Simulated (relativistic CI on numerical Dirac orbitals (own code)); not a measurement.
Forbidden transitions in Md59+

Calculated at this level of theory: Dirac-Coulomb-Breit CI, separate exchange-only KLI orbitals for each configuration, model QED, unscaled Slater integrals (own radial code, finite nucleus).

Configurations in the expansion (outside the closed core [Ar] 3d10): 4s2.4p6.4d6, 4s2.4p6.4d5.4f, 4s2.4p5.4d7, 4s2.4p5.4d6.4f, 4s.4p6.4d7, 4s.4p6.4d6.4f, 4s2.4p6.4d5.5s, 4s2.4p6.4d4.4f.5s, 4s2.4p6.4d5.5d, 4s2.4p6.4d5.6s, 4s.4p6.4d6.5s, 4p6.4d8, 4p5.4d9, 4p5.4d8.4f, 4s2.4p6.4d4.5s2, 4s2.4p6.4d3.4f.5s2, 4s2.4p5.4d4.4f.5s2, 4s.4p6.4d4.4f.5s2. Double excitations out of closed p, d and f shells are left out; levels of such configurations are missing from the list, as are those of other unlisted configurations, and high levels can miss mixing partners.

| λ vac (Å) | Lower | Upper | Type | A (s⁻¹) | E lower (cm⁻¹) | E upper (cm⁻¹) |
| --- | --- | --- | --- | --- | --- | --- |
| 120.31 | 4s2.4p6.4d6 5D_3 [19] | 4s2.4p6.4d6 3F_3 [33] | M1 | 5.80e+06 | 1474366 | 2305527 |
| 121.87 | 4s2.4p6.4d6 5D_3 [19] | 4s2.4p6.4d6 3P_2 [32] | M1 | 5.89e+06 | 1474366 | 2294902 |
| 124.30 | 4s2.4p6.4d6 3H_4 [18] | 4s2.4p6.4d6 1G_4 [31] | M1 | 8.87e+06 | 1461300 | 2265808 |
| 125.71 | 4s2.4p6.4d6 3G_5 [7] | 4s2.4p6.4d6 1G_4 [24] | M1 | 4.23e+06 | 744892 | 1540402 |
| 126.01 | 4s2.4p6.4d6 3F_4 [1] | 4s2.4p6.4d6 3D_3 [10] | M1 | 1.94e+06 | 0 | 793582 |
| 127.90 | 4s2.4p6.4d6 3H_5 [20] | 4s2.4p6.4d6 1G_4 [31] | M1 | 5.40e+06 | 1483951 | 2265808 |
| 129.31 | 4s2.4p6.4d6 5D_3 [4] | 4s2.4p6.4d6 5D_3 [19] | M1 | 5.12e+06 | 701011 | 1474366 |
| 129.61 | 4s2.4p6.4d6 5D_4 [5] | 4s2.4p6.4d6 5D_3 [19] | M1 | 4.31e+06 | 702806 | 1474366 |
| 129.76 | 4s2.4p6.4d6 5D_2 [16] | 4s2.4p6.4d6 3P_1 [30] | M1 | 2.02e+07 | 1431784 | 2202430 |
| 130.58 | 4s2.4p6.4d6 1G_4 [13] | 4s2.4p6.4d6 3F_4 [27] | M1 | 2.31e+06 | 869619 | 1635420 |
| 130.96 | 4s2.4p6.4d6 3F_2 [9] | 4s2.4p6.4d6 3F_2 [25] | M1 | 3.59e+06 | 784741 | 1548324 |
| 131.62 | 4s2.4p6.4d6 3F_3 [14] | 4s2.4p6.4d6 3F_4 [27] | M1 | 3.08e+06 | 875678 | 1635420 |
| 131.84 | 4s2.4p6.4d6 5D_4 [5] | 4s2.4p6.4d6 3H_4 [18] | M1 | 1.03e+07 | 702806 | 1461300 |
| 132.22 | 4s2.4p6.4d6 3G_5 [7] | 4s2.4p6.4d6 1I_6 [21] | M1 | 1.33e+06 | 744892 | 1501182 |
| 132.28 | 4s2.4p6.4d6 3H_6 [8] | 4s2.4p6.4d6 1I_6 [21] | M1 | 3.12e+06 | 745222 | 1501182 |
| 134.25 | 4s2.4p6.4d6 3F_4 [1] | 4s2.4p6.4d6 3G_5 [7] | M1 | 1.61e+06 | 0 | 744892 |
| 134.75 | 4s2.4p6.4d6 3P_2 [2] | 4s2.4p6.4d6 3F_2 [9] | M1 | 4.60e+06 | 42605 | 784741 |
| 135.31 | 4s2.4p6.4d6 3G_5 [7] | 4s2.4p6.4d6 3H_5 [20] | M1 | 2.10e+06 | 744892 | 1483951 |
| 135.37 | 4s2.4p6.4d6 3H_6 [8] | 4s2.4p6.4d6 3H_5 [20] | M1 | 4.15e+06 | 745222 | 1483951 |
| 135.70 | 4s2.4p6.4d6 3F_2 [9] | 4s2.4p6.4d6 3F_3 [22] | M1 | 2.36e+06 | 784741 | 1521650 |
| 136.84 | 4s2.4p6.4d6 5D_3 [4] | 4s2.4p6.4d6 5D_2 [16] | M1 | 1.24e+07 | 701011 | 1431784 |
| 137.35 | 4s2.4p6.4d6 3D_3 [10] | 4s2.4p6.4d6 3F_3 [22] | M1 | 3.44e+06 | 793582 | 1521650 |
| 139.29 | 4s2.4p6.4d6 5D_1 [6] | 4s2.4p6.4d6 5D_0 [17] | M1 | 1.83e+07 | 729175 | 1447115 |
| 139.59 | 4s2.4p6.4d6 3G_5 [7] | 4s2.4p6.4d6 3H_4 [18] | M1 | 1.84e+06 | 744892 | 1461300 |
| 139.79 | 4s2.4p6.4d6 3P_0 [3] | 4s2.4p6.4d6 3P_1 [12] | M1 | 3.40e+06 | 153313 | 868653 |
| 142.29 | 4s2.4p6.4d6 3F_4 [1] | 4s2.4p6.4d6 5D_4 [5] | M1 | 7.35e+06 | 0 | 702806 |
| 142.33 | 4s2.4p6.4d6 5D_1 [6] | 4s2.4p6.4d6 5D_2 [16] | M1 | 3.95e+06 | 729175 | 1431784 |
| 142.65 | 4s2.4p6.4d6 3F_4 [1] | 4s2.4p6.4d6 5D_3 [4] | M1 | 6.15e+06 | 0 | 701011 |
| 145.65 | 4s2.4p6.4d6 3P_2 [2] | 4s2.4p6.4d6 5D_1 [6] | M1 | 8.60e+06 | 42605 | 729175 |
| 151.88 | 4s2.4p6.4d6 3P_2 [2] | 4s2.4p6.4d6 5D_3 [4] | M1 | 2.30e+06 | 42605 | 701011 |

Terms are leading LS components. Brackets give the number of a level in order of energy, since labels repeat. The list gives strong lines, with weight on those to low levels, among the lowest 400 of 8057 levels, so that lines to higher ones, which can be the strongest, are missing. Levels whose partners in the same complex of configurations lie outside the list can be far off, and so can their lines. Rates are taken at the computed energies, electric ones in the length gauge.

At this charge energies of transitions that change n are usually good to better than 1 %, and those within a shell (Δn = 0) to a few per cent.

LS names give the leading component of a level, which can be under half, so a name can repeat, a term be missing and a line seem to break the LS rules.

The calculation behind this needed 17 s of wall time on one thread of Arm Neoverse N1. The host was shared with other jobs, which can slow a run.
